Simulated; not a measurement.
# Molecular dynamics of Ni₁₆BCl₃

Input file:

```yaml
crystal:
  lattice:
    - [7.04, 0.0, 0.0]
    - [0.0, 4.978032, 0.0]
    - [0.0, 0.0, 17.733524]
  atoms:
    - { symbol: Ni, position: [0.25, 0.25, 0.0563904], spin: 0.8 }
    - { symbol: Ni, position: [0.75, 0.25, 0.0563904], spin: 0.8 }
    - { symbol: Ni, position: [0.25, 0.75, 0.0563904], spin: 0.8 }
    - { symbol: Ni, position: [0.75, 0.75, 0.0563904], spin: 0.8 }
    - { symbol: Ni, position: [0.0, 0.0, 0.1265686], spin: 0.8 }
    - { symbol: Ni, position: [0.5, 0.0, 0.1265686], spin: 0.8 }
    - { symbol: Ni, position: [0.0, 0.5, 0.1265686], spin: 0.8 }
    - { symbol: Ni, position: [0.5, 0.5, 0.1265686], spin: 0.8 }
    - { symbol: Ni, position: [0.25, 0.25, 0.1967469], spin: 0.8 }
    - { symbol: Ni, position: [0.75, 0.25, 0.1967469], spin: 0.8 }
    - { symbol: Ni, position: [0.25, 0.75, 0.1967469], spin: 0.8 }
    - { symbol: Ni, position: [0.75, 0.75, 0.1967469], spin: 0.8 }
    - { symbol: Ni, position: [0.0, 0.0, 0.2669252], spin: 0.8 }
    - { symbol: Ni, position: [0.5, 0.0, 0.2669252], spin: 0.8 }
    - { symbol: Ni, position: [0.0, 0.5, 0.2669252], spin: 0.8 }
    - { symbol: Ni, position: [0.5, 0.5, 0.2669252], spin: 0.8 }
    - { symbol: B, position: [0.1164936, 0.8945895, 0.5695038] }
    - { symbol: Cl, position: [0.1479828, 1.2412768, 0.5842217] }
    - { symbol: Cl, position: [-0.1115465, 0.7598109, 0.5842217] }
    - { symbol: Cl, position: [0.3130446, 0.6826808, 0.5842217] }
magnetization:
  spin_polarized: true
basis:
  ecutwfc: 200.0
kpoints:
  mp_grid: { grid: [2, 2, 1] }
hamiltonian:
  xc: pbe
  dispersion: d3bj
  pseudopotentials: { kind: paw, paw: { folder: soft_1 } }
scf:
  occupations: { method: fermi_dirac, width: 0.1 }
  lower_state_search: "off"
  max_iter: 95
md:
  timestep: 1
  n_steps: 200
  ensemble: nve
  initial_velocities: zero
  seed: 413031
  initial_site_velocities:
    - { site: 16, velocity: [0.005217, 0.0, -0.006218] }
    - { site: 17, velocity: [0.005217, 0.0, -0.006218] }
    - { site: 18, velocity: [0.005217, 0.0, -0.006218] }
    - { site: 19, velocity: [0.005217, 0.0, -0.006218] }
  constraints: [{ sites: [0, 1, 2, 3] }]
```

Command:

```bash
$ dft run input.yaml --threads 4 --pin off --max-ram 10240MiB --backend cpu --events-out ev --progress --plain --runs-dir out
```

It starts from an unrelaxed structure (largest force component 2.42 eV/Å).

Output, in part (step lines):

```
md step     0: t =     0.00 fs  T =   193.4 K  F+E_penalty+E_count = -96563.75165749 eV  E_kin = 0.399987 eV  conserved = -96563.35167065 eV  (31 SCF iters)
[... lines left out ...]
```

The steps, from the saved trajectory:

```json
{"time (fs)": "0", "T (K)": "193", "potential energy less start (eV)": "0.000", "conserved less start (meV/atom)": "0.00"}
{"time (fs)": "6", "T (K)": "291", "potential energy less start (eV)": "-0.203", "conserved less start (meV/atom)": "-0.01"}
{"time (fs)": "12", "T (K)": "537", "potential energy less start (eV)": "-0.712", "conserved less start (meV/atom)": "-0.02"}
{"time (fs)": "18", "T (K)": "868", "potential energy less start (eV)": "-1.396", "conserved less start (meV/atom)": "-0.03"}
{"time (fs)": "24", "T (K)": "1223", "potential energy less start (eV)": "-2.131", "conserved less start (meV/atom)": "-0.07"}
{"time (fs)": "30", "T (K)": "1419", "potential energy less start (eV)": "-2.537", "conserved less start (meV/atom)": "-0.12"}
{"time (fs)": "36", "T (K)": "1265", "potential energy less start (eV)": "-2.219", "conserved less start (meV/atom)": "-0.10"}
{"time (fs)": "42", "T (K)": "936", "potential energy less start (eV)": "-1.535", "conserved less start (meV/atom)": "-0.01"}
{"time (fs)": "48", "T (K)": "887", "potential energy less start (eV)": "-1.434", "conserved less start (meV/atom)": "0.02"}
{"time (fs)": "54", "T (K)": "1276", "potential energy less start (eV)": "-2.241", "conserved less start (meV/atom)": "-0.05"}
{"time (fs)": "60", "T (K)": "1727", "potential energy less start (eV)": "-3.175", "conserved less start (meV/atom)": "-0.13"}
{"time (fs)": "66", "T (K)": "1827", "potential energy less start (eV)": "-3.380", "conserved less start (meV/atom)": "-0.11"}
{"time (fs)": "72", "T (K)": "1627", "potential energy less start (eV)": "-2.967", "conserved less start (meV/atom)": "-0.05"}
{"time (fs)": "78", "T (K)": "1390", "potential energy less start (eV)": "-2.475", "conserved less start (meV/atom)": "-0.03"}
{"time (fs)": "84", "T (K)": "1245", "potential energy less start (eV)": "-2.175", "conserved less start (meV/atom)": "-0.03"}
{"time (fs)": "90", "T (K)": "1198", "potential energy less start (eV)": "-2.078", "conserved less start (meV/atom)": "-0.03"}
{"time (fs)": "96", "T (K)": "1234", "potential energy less start (eV)": "-2.154", "conserved less start (meV/atom)": "-0.04"}
{"time (fs)": "102", "T (K)": "1299", "potential energy less start (eV)": "-2.289", "conserved less start (meV/atom)": "-0.06"}
{"time (fs)": "108", "T (K)": "1311", "potential energy less start (eV)": "-2.314", "conserved less start (meV/atom)": "-0.07"}
{"time (fs)": "114", "T (K)": "1204", "potential energy less start (eV)": "-2.090", "conserved less start (meV/atom)": "-0.06"}
{"time (fs)": "120", "T (K)": "1019", "potential energy less start (eV)": "-1.709", "conserved less start (meV/atom)": "-0.04"}
{"time (fs)": "126", "T (K)": "873", "potential energy less start (eV)": "-1.405", "conserved less start (meV/atom)": "-0.03"}
{"time (fs)": "132", "T (K)": "802", "potential energy less start (eV)": "-1.260", "conserved less start (meV/atom)": "-0.03"}
{"time (fs)": "138", "T (K)": "788", "potential energy less start (eV)": "-1.231", "conserved less start (meV/atom)": "-0.04"}
{"time (fs)": "144", "T (K)": "808", "potential energy less start (eV)": "-1.272", "conserved less start (meV/atom)": "-0.05"}
{"time (fs)": "150", "T (K)": "830", "potential energy less start (eV)": "-1.318", "conserved less start (meV/atom)": "-0.05"}
{"time (fs)": "156", "T (K)": "849", "potential energy less start (eV)": "-1.356", "conserved less start (meV/atom)": "-0.04"}
{"time (fs)": "162", "T (K)": "928", "potential energy less start (eV)": "-1.520", "conserved less start (meV/atom)": "-0.02"}
{"time (fs)": "168", "T (K)": "1162", "potential energy less start (eV)": "-2.005", "conserved less start (meV/atom)": "-0.02"}
{"time (fs)": "174", "T (K)": "1543", "potential energy less start (eV)": "-2.792", "conserved less start (meV/atom)": "-0.06"}
{"time (fs)": "180", "T (K)": "1897", "potential energy less start (eV)": "-3.525", "conserved less start (meV/atom)": "-0.11"}
{"time (fs)": "186", "T (K)": "1998", "potential energy less start (eV)": "-3.735", "conserved less start (meV/atom)": "-0.13"}
{"time (fs)": "192", "T (K)": "1782", "potential energy less start (eV)": "-3.287", "conserved less start (meV/atom)": "-0.08"}
{"time (fs)": "198", "T (K)": "1453", "potential energy less start (eV)": "-2.605", "conserved less start (meV/atom)": "-0.02"}
```

All steps were run. The conserved energy stayed within 0.14 meV per atom of its start (net change -0.014 meV per atom), so the integration is sound. A run of 0.2 ps of so small a system gives no equilibrium averages. No Hubbard correction was used and the magnetic state wasn't searched. The plane-wave cutoff is below what these datasets need, so energies and pressures aren't converged. Limits of this set-up: coarse k mesh, thin slab, slab without dipole correction, a typed lattice constant that wasn't relaxed here.

Mean squared displacements from the first frame to the last: Ni 0.10 Å², B 1.95 Å², Cl 3.35 Å².

Last frame:

```xyz
20
Lattice="7.0400 0.0000 0.0000 0.0000 4.9780 0.0000 0.0000 0.0000 17.7335" Properties=species:S:1:pos:R:3
Ni 1.760 1.244 1.000
Ni 5.280 1.244 1.000
Ni 1.760 3.733 1.000
Ni 5.280 3.733 1.000
Ni 0.001 0.001 1.911
Ni 3.520 -0.002 1.918
Ni 0.000 2.488 1.911
Ni 3.521 2.491 1.917
Ni 1.748 1.239 3.126
Ni 5.285 1.249 3.127
Ni 1.771 3.739 3.122
Ni 5.264 3.729 3.124
Ni -0.003 -0.017 4.335
Ni 3.520 0.011 4.340
Ni 0.003 2.505 4.335
Ni 3.513 2.477 4.340
B 1.810 4.509 9.117
Cl 2.059 6.072 8.497
Cl 0.222 3.671 9.152
Cl 3.350 3.604 9.061
```

Time of the run: 30 min on 4 threads of Arm Neoverse V2 (shared host), peak memory 1.1 GiB.
